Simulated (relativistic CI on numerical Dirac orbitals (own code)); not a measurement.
Radial Dirac CI calculation of Tc.

Command:

```sh
python run_levels.py task.json out
```

Input:

```
atom Tc  Z=43  charge=0  electrons=43
nucleus A=97  rms_radius_fm=4.4112
hamiltonian dirac-coulomb  breit=on  qed=on  c_scale=1
orbitals kli  potential=per-configuration
slater_scale 1
correlation none
mixing on
grid step=0.03 r_max=201.2
scf mixing=0.7 start=green max_iterations=150 tolerance=0.0001 node_fill=0.05
configurations
  [Kr] 4d5 5s2
  [Kr] 4d6 5s
  [Kr] 4d7
end
```

Output:

```
SCF 1: [Kr] 4d5 5s2
 iter      energy (Ha)   residual   last orbital (Ha)
    1     -4281.776443   8.54e-01     -0.26785
    2     -4283.685777   3.99e-01     -0.22176
    3     -4284.082423   8.11e-02     -0.30948
    4     -4284.089719   4.40e-02     -0.27802
    5     -4284.089992   9.49e-03     -0.25397
    6     -4284.089717   9.72e-04     -0.24442
    7     -4284.089711   5.19e-04     -0.24648
    8     -4284.089713   6.26e-04     -0.24660
    9     -4284.089700   6.46e-05     -0.24594
SCF 2: [Kr] 4d6 5s
 iter      energy (Ha)   residual   last orbital (Ha)
    1     -4281.575163   8.92e-01     -0.26785
    2     -4282.639712   6.43e-01     -0.19120
    3     -4284.090148   1.49e-01     -0.30694
    4     -4284.113875   8.30e-02     -0.26527
    5     -4284.119989   2.10e-02     -0.23431
    6     -4284.119390   4.43e-04     -0.22133
    7     -4284.119431   1.79e-03     -0.22315
    8     -4284.119322   2.55e-04     -0.22186
    9     -4284.119341   4.85e-05     -0.22203
SCF 3: [Kr] 4d7
 iter      energy (Ha)   residual   last orbital (Ha)
    1     -4281.212338   9.22e-01     -0.34600
    2     -4280.382236   9.89e-01     -0.07696
    3     -4284.038287   1.55e-01     -0.38717
    4     -4284.061622   1.11e-01     -0.32235
    5     -4284.077736   4.34e-02     -0.26622
    6     -4284.077675   4.41e-02     -0.26684
    7     -4284.078584   1.92e-03     -0.23133
    8     -4284.078447   9.37e-04     -0.22874
    9     -4284.078511   1.56e-04     -0.22960
   10     -4284.078501   3.70e-06     -0.22948
orbital energies (Ha): 3d3/2 -9.3946  3d5/2 -9.2553  4s -2.7443  4p1/2 -1.7923  4p3/2 -1.6867  4d3/2 -0.3131  4d5/2 -0.3030  5s -0.2459
configuration averages (Ha): Dirac-Coulomb, Breit, QED
  4d5 5s2                      -4284.089700    2.628835    1.757549
  4d6 5s                       -4284.119341    2.628362    1.757227
  4d7                          -4284.078501    2.627962    1.756964
levels: no., configuration, term, J, E (cm-1), weight
   1 4d5 5s2                6S   5/2              0.0  0.99
   2 4d6 5s                 6D   9/2           3147.5  0.99
   3 4d6 5s                 6D   7/2           3778.3  1.00
   4 4d6 5s                 6D   5/2           4217.0  0.99
   5 4d6 5s                 6D   3/2           4513.5  0.99
   6 4d6 5s                 6D   1/2           4686.4  0.99
   7 4d6 5s                 4P   5/2          15377.9  0.41
   8 4d6 5s                 4D   7/2          15818.5  0.81
   9 4d6 5s                 4D   3/2          16240.1  0.36
  10 4d6 5s                 4D   1/2          16830.5  0.49
  11 4d6 5s                 4D   5/2          16834.7  0.58
  12 4d6 5s                 4D   3/2          17280.6  0.43
  13 4d6 5s                 4P   1/2          17424.8  0.31
  14 4d6 5s                 4F   9/2          18805.1  0.52
lowest total energy -4279.873235 Ha
end: converged
```

Against the reference input this run has: grid step 0.03, SCF tolerance 0.0001, SCF mixing 0.7. The reference run ends at -4279.873501 Ha with Breit and QED terms.

With so few configurations and no correlation, terms lie too far apart (by 10 to 50 % or more near neutrality), their order can be wrong, and levels of other configurations are missing. Terms and fine structure of an open d or f shell near neutrality can be off by tens of per cent either way.

Run time about 0.12 s of CPU on one thread of Neoverse-V1 (shared host).
